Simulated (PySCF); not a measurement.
# Excitation energy of Rn by level of theory

Rn [Rn] (1S) → Rn [Xe] 4f14 5d10 6s1 6p6 6d1 (3D), as a difference of total energies. Computed with PySCF 2.14 in aug-cc-pVTZ-DK3 (9s8p6d3f, 84 functions), with the spin-free X2C one-electron Hamiltonian (Gaussian nucleus). Correlated levels: valence: [Xe] 4f14 5d10 frozen. The calculations carry no spin-orbit coupling.

```csv
method,excitation energy (eV)
UHF,27.120
LDA,24.855
PBE,24.544
PBE0,25.347
r2SCAN,25.190
PBEsol,24.644
BHandHLYP,26.138
MP2 (valence),25.432
SCS-MP2 (valence),25.152
```

How much does correlation contribute at MP2 (valence)?

25.432 − (27.120) = -1.688 eV, measured against UHF.

A first-order spin-orbit estimate (lowest level to lowest level, LS coupling) adds -0.098 eV.

The upper state lies above the first ionisation limit, where it may autoionise and the basis confines it.

The promoted electron is Rydberg-like, and one or two diffuse shells describe it only roughly, which tends to raise the upper state.

In the upper state the promoted electron has a positive orbital energy at LDA, PBE, PBE0, r2SCAN, PBEsol, so the basis confines it.
